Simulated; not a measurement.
```yaml
crystal:
  periodic: [false, false, false]
  atoms:
    - {symbol: C, position_ang: [0.837985, 0.338810, 2.061194]}
    - {symbol: N, position_ang: [0.371370, 1.068859, 0.937617]}
    - {symbol: Mo, position_ang: [-0.270382, 1.353585, -0.627936]}
    - {symbol: F, position_ang: [-1.924344, 2.202792, -0.425913]}
    - {symbol: F, position_ang: [1.036360, 2.236292, -1.633327]}
    - {symbol: N, position_ang: [-0.548106, -0.177242, -1.351339]}
    - {symbol: C, position_ang: [-0.585137, -1.589646, -1.481138]}
    - {symbol: H, position_ang: [0.781151, -0.741881, 1.894365]}
    - {symbol: H, position_ang: [0.238578, 0.585728, 2.943211]}
    - {symbol: H, position_ang: [1.878925, 0.602906, 2.273130]}
    - {symbol: H, position_ang: [0.028697, -1.903615, -2.331367]}
    - {symbol: H, position_ang: [-1.612201, -1.922029, -1.662589]}
    - {symbol: H, position_ang: [-0.212593, -2.089260, -0.580809]}
basis:
  gaussian: {orbitals: def2-TZVP, nuclear_model: gaussian}
magnetization: {spin_polarized: true, initial_magnetization: 1}
hamiltonian: {xc: {name: rPW86-PBE}, dispersion: d3bjatm}
accuracy: high
scf: {lower_state_search: light}
```

```sh
$ dft run in.yaml --threads 2 --pin off --events-out ev --progress --plain --max-ram 32768MiB --backend cpu
```

It prints (some lines left out):

```
Error: a molecule whose nuclei and cores have a total charge of 64 cannot have a net charge of 0 together with 1 unpaired electrons
```

(1) Something in this input is off. What?

Answers

(1) The number of unpaired electrons doesn't fit the electron count. The input was rejected before any iteration.
